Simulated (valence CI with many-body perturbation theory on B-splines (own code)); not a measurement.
## Questions on Hs XCV

Method: relativistic CI+MBPT: four valence electrons over a frozen Dirac-Fock core [Ne], a basis of 11 s, 11 p, 9 d, 7 f, 5 g, 2 h, 1 i functions for each j, with the one-electron correlation potential Σ1, the two-electron term Σ2, the three-electron term Σ3, Breit, model QED; selected CI, second order for the rest (own B-spline code, finite nucleus).

No measured spectrum was set against this ion. As an estimate, large intervals hold to a few tenths of a per cent, small ones and those within an open d or f shell to about a per cent.

Levels are named by their leading jj configuration (3d3/2^4 stands for four electrons in 3d with j = 3/2), which in mixed levels can hold well under half, so a name can repeat and another be missing.

Rates and lifetimes use the calculated energies. Strong lines usually hold to 10 to 20 %, long lifetimes can be off by a factor of two.

(1) What is the ground level?

(2) Name the longest-lived excited levels whose lifetime is computed, and their main decay.

(3) What is the ionisation energy?

(4) Where does the other parity begin?

(5) How well does LS coupling describe the low levels?

(6) What are the static dipole polarisabilities of the lowest levels?

## Answers

(1) (3s^2 3p1/2^2) J=0, composition 67 % 3s²3p² ³P + 33 % 3s²3p² ¹S.

(2) (3s^2 3p1/2 3p3/2) J=2 at 19651 × 10³ cm⁻¹ lives 114 ps, mostly by E2 to (3s^2 3p1/2^2) J=0; (3s^2 3p1/2 3d3/2) J=2 at 22421 × 10³ cm⁻¹ lives 30.9 ps, mostly by E1 to (3s^2 3p1/2 3p3/2) J=2.

(3) 17464 eV; NIST lists 17500 ± 400 eV (theoretical).

(4) At (3s 3p1/2^2 3p3/2) J=2, 22124 × 10³ cm⁻¹.

(5) Among the lowest 20 levels the leading LS term, summed over configurations, holds 58 % on average. For single configurations the figures are 53 % in LS and 91 % in jj coupling. Terms mix most in the J = 2 level at 29203 × 10³ cm⁻¹, where the leading one holds 27 %.

(6) (3s^2 3p1/2^2) J=0 0.000193 bohr³, of which the core gives 7.42e-06.

Timing: the calculation behind this took 3.3 min on one thread of Arm Neoverse V1. The host was shared with other jobs.
